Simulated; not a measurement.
Values are calculated unless marked as measured or tabulated.
Sg XI, 96 electrons, occupied as [Rn] 5f10.

Code: a radial shooting solver on a logarithmic mesh with Libxc functionals. Model: Dirac Kohn-Sham, PBE, spin-unpolarised, spherical densities, finite nucleus; open shells fill j = l - 1/2 first; Fermi nuclear charge, rms radius 5.97 fm (estimated from 0.836 A^(1/3) + 0.57 fm).

Energy parts (eV):
| part | energy |
|---|---|
| total | -1107988.04 |
| kinetic | 1494860.37 |
| electron-nucleus | -2971947.02 |
| Hartree | 386021.38 |
| exchange-correlation | -16922.77 |

Orbitals (lengths in bohr, moments of r in powers of bohr):
1s1/2: occ. 2; eigenvalue (eV) -165287.7; <r^2> 0.0001705
2s1/2: occ. 2; eigenvalue (eV) -32844.82; <r^2> 0.002446
2p1/2: occ. 2; eigenvalue (eV) -31913.53; <r^2> 0.001613
2p3/2: occ. 4; eigenvalue (eV) -23943.42; <r^2> 0.002764
3s1/2: occ. 2; eigenvalue (eV) -8783.318; <r^2> 0.01601
3p1/2: occ. 2; eigenvalue (eV) -8337.796; <r^2> 0.01410
3p3/2: occ. 4; eigenvalue (eV) -6435.232; <r^2> 0.02008
3d3/2: occ. 4; eigenvalue (eV) -5736.981; <r^2> 0.01479
3d5/2: occ. 6; eigenvalue (eV) -5390.179; <r^2> 0.01633
4s1/2: occ. 2; eigenvalue (eV) -2547.456; <r^2> 0.07233
4p1/2: occ. 2; eigenvalue (eV) -2334.323; <r^2> 0.07068
4p3/2: occ. 4; eigenvalue (eV) -1804.118; <r^2> 0.09535
4d3/2: occ. 4; eigenvalue (eV) -1470.479; <r^2> 0.09152
4d5/2: occ. 6; eigenvalue (eV) -1380.063; <r^2> 0.09876
4f5/2: occ. 6; eigenvalue (eV) -941.1255; <r^2> 0.08655
4f7/2: occ. 8; eigenvalue (eV) -915.1517; <r^2> 0.08979
5s1/2: occ. 2; eigenvalue (eV) -745.6943; <r^2> 0.2855
5p1/2: occ. 2; eigenvalue (eV) -653.6225; <r^2> 0.2992
5p3/2: occ. 4; eigenvalue (eV) -507.4312; <r^2> 0.4000
5d3/2: occ. 4; eigenvalue (eV) -372.1734; <r^2> 0.4601
5d5/2: occ. 6; eigenvalue (eV) -350.4501; <r^2> 0.4963
6s1/2: occ. 2; eigenvalue (eV) -242.6896; <r^2> 1.157
6p1/2: occ. 2; eigenvalue (eV) -209.7185; <r^2> 1.307
5f5/2: occ. 6; eigenvalue (eV) -193.0925; <r^2> 0.7069
5f7/2: occ. 4; eigenvalue (eV) -188.7389; <r^2> 0.7342
6p3/2: occ. 4; eigenvalue (eV) -176.1636; <r^2> 1.737

The highest occupied level is 6p3/2 at -176.16 eV. The density falls to 0.001 e/bohr^3 at r = 2.52 bohr. Summed over all electrons, <r^2> = 29.82 bohr^2, which gives a Langevin (diamagnetic) susceptibility term of -23.6 x 10^-6 cm^3/mol.

Run time: the calculation behind this took 0.2 s (wall time) on one thread (processor not recorded).
